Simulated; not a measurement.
Reactions of BrFHInS, SMILES `[F][In]([SH])[Br]`.

Program: an electronic-structure code. Geometries: PBE0-D4/def2-TZVP. ΔE: electronic, gas phase. CCSD(T)/CBS is the MP2 limit (def2-TZVPP, def2-QZVPP) plus CCSD(T) − MP2 in def2-TZVPP, frozen cores. This one scheme is used for every species. DFT in def2-TZVPP. def2 core potentials past Kr. For Br, Ga, In outer-core shells are correlated without core-valence functions, which leaves a few kJ/mol of doubt a bond. Scalar relativity is left out up to krypton. Each species was taken in one conformer, which may not be the lowest.

```
                                                                                   reaction  B2PLYP (kcal/mol)  CCSD/CBS(def2) (kcal/mol)  ωB97M-V (kcal/mol)
                         `[F][In]([SH])[Br]` + `COB(N)Br` → `[F][In]([Br])[Br]` + `COB(N)S`               -1.3                       -1.5                -1.3
    `[F][In]([SH])[Br]` + `[SiH3][O][AlH][Br]` → `[F][In]([SH])[O][SiH3]` + `[Br][AlH][Br]`               22.5                       21.5                22.2
    `[F][In]([SH])[Br]` + `[OH][Ga]([OH])[OH]` → `[OH][In]([SH])[Br]` + `[OH][Ga]([OH])[F]`                0.3                        1.0                 0.7
     `[F][In]([SH])[Br]` + `C[Si@H]1C[C@H]1F` → `[CH3][In]([SH])[Br]` + `F[C@H]1C[Si@@H]1F`              -14.9                      -15.3               -14.4
                `[F][In]([SH])[Br]` + `FC(Br)(Br)Br` → `[SH][In]([Br])[Br]` + `FC(F)(Br)Br`              -23.9                      -24.1               -25.4
    `[F][In]([SH])[Br]` + `N[Si](N)(O)O[SiH3]` → `[SiH3][O][In]([SH])[Br]` + `N[Si](N)(O)F`               -4.6                       -5.3                -3.7
`[F][In]([SH])[Br]` + `[NH2][In]([NH2])[OH]` → `[OH][In]([F])[Br]` + `[NH2][In]([NH2])[SH]`                1.3                        1.4                 1.2
             `[F][In]([SH])[Br]` + `C[Si](O)(S)Cl` → `[F][In]([SH])[SH]` + `C[Si](O)(Cl)Br`                0.9                        0.9                 0.9
                           `[F][In]([SH])[Br]` + `FC1C=N1` → `[F][In]([F])[Br]` + `SC1C=N1`                8.3                        8.1                 9.4
                                            `[F][In]([SH])[Br]` + H₂ → `[F][InH][SH]` + HBr               23.8                       24.5                23.2
```

(1) Give the CCSD(T)/CBS values in the same order. (An estimate is asked.)

Largest T1 diagnostic: 0.016, for `[F][InH][SH]`.

Answers

(1) The program gave: -1.2, 20.8, 0.8, -14.9, -22.8, -5.4, 1.3, 0.7, 7.5, 25.1 kcal/mol.

Wall times of runs on species here (2 to 14 atoms): PBE0-D4/def2-TZVPP single point (31 runs), 0.05 to 11 s each on 2 to 4 threads, plus one NVIDIA H100 GPU for one of the runs; wB97M-V/def2-TZVPP single point (31 runs), 0.15 to 34 s each on 2 to 4 threads, plus one NVIDIA H100 GPU for one of the runs; PBE0-D4/def2-TZVP relaxation (31 runs), 0.15 s to 2.6 min each on 2 to 4 threads, plus one NVIDIA H100 GPU for 4 of the runs; PBE0-D4/def2-TZVP vibrational analysis (25 runs), 0.15 s to 7.2 min each on 2 to 4 threads. They ran on various AMD EPYC, Arm Neoverse and Intel Xeon processors (where recorded). Some hosts and some GPUs were shared with other jobs. The program was a development build.
